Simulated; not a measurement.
Starting geometry of a relaxation: OTi, multiplicity 1.

```xyz
2

Ti     0.0205    -0.0506    -0.8425
O     -0.0205     0.0506     0.8425
```
Charge 0, spin multiplicity 1.

The numbers are results of r2SCAN/def2-TZVP, unrestricted, not measurements.

After 5 energy evaluations the energy has fallen by 3.46 kcal/mol and the intended bonds are there. The end point (C∞v): minimum.

Final geometry:
Bonds (Å): Ti1–O2 1.605.

At this level the state lies 10.7 kcal/mol above the end found at multiplicity 3. With <S²> = 0.99, this M_S = 0 solution mixes singlet and triplet and is not a pure singlet. Bonds are judged by distance (1.2 times the sum of covalent radii, 1.32 for bridging hydrogen, 1.5 where pieces are held stiffly; atoms across a flat four-ring of two O, N, S or halogen bridges, and doubly bridged s-block atoms, are not joined).
